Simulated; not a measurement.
# A rate constant, worked out

An elementary step of Si2H5ClO, closed shell (Si₂H₅ClO ([OH][SiH]([SiH3])[Cl]) → Si₂H₄O ([O][SiH][SiH3]) + HCl; Si–Cl, O–H broken or loosened, Cl–H formed or tightened). The start structure is the reactant molecule, and the electronic barrier above it is 2.669 eV by CCSD(T) at an estimated basis limit (MP2 extrapolated from triple and quadruple zeta, plus CCSD(T) − MP2 in triple zeta). Computed with an electronic-structure code (basis: def2-TZVPP and def2-QZVPP); correlated methods freeze the cores. Extrapolation: Hartree–Fock as exp(−7.88 √X), correlation as X^−2.97. Harmonic wavenumbers at PBE0-D4/def2-TZVP, in cm⁻¹:

Start: 94, 118, 172, 223, 292, 406, 497, 514, 547, 770, 781, 846, 894, 920, 933, 940, 2213, 2224, 2234, 2252, 3916.

Saddle: 271i, 83, 161, 216, 274, 399, 404, 517, 569, 574, 854, 881, 897, 948, 998, 1169, 1237, 2189, 2223, 2269, 2292.

Q: Work out the transition-state-theory rate constant at 700 K from these numbers alone (harmonic vibrations; rotation, path degeneracy and anharmonicity left out), and the Wigner tunnelling factor. Use 1 cm⁻¹ = 1.2398 × 10⁻⁴ eV and k_B = 8.617 × 10⁻⁵ eV/K.

A: Zero-point energies, half the sums: start 21786/2 cm⁻¹ = 1.3506 eV; saddle, real modes only, 19154/2 cm⁻¹ = 1.1874 eV.
Barrier with zero-point energy: 2.669 + 1.1874 − 1.3506 = 2.5058 eV.
k_BT = 0.06032 eV, so the barrier is 41.54 k_BT.
Vibrational partition functions from the zero-point level, ln q = −Σ ln(1 − exp(−hν/k_BT)): start 9.459, saddle 8.352.
k = (k_BT/h) exp(ln q‡ − ln q) exp(−E0/k_BT), with log₁₀(k_BT/h in s⁻¹) = 13.16: log₁₀ k = 13.16 + (-1.107 − 41.54)/2.3026 = -5.36, so k ≈ 4 × 10^(-6) s⁻¹.
Wigner factor: 1 + (hν‡/k_BT)²/24 = 1 + (0.56)²/24 = 1.01. A change of 1 kcal/mol (0.043 eV) in the barrier would change k by a factor of 2.1 at this temperature.

T1 diagnostic: at most 0.020.

Labels in which every atom is bracketed show which atoms are joined, not bond orders.

For scale, one of the runs: CCSD(T)/def2-TZVPP, 227 basis functions, launched by `dft run in.yaml --threads 4 --pin off --events-out ev --progress --plain --max-ram 9574MiB`. Hardware: 4 CPU threads of an Intel Xeon, shared host. Wall time 96 s; peak host memory 3.4 GiB.
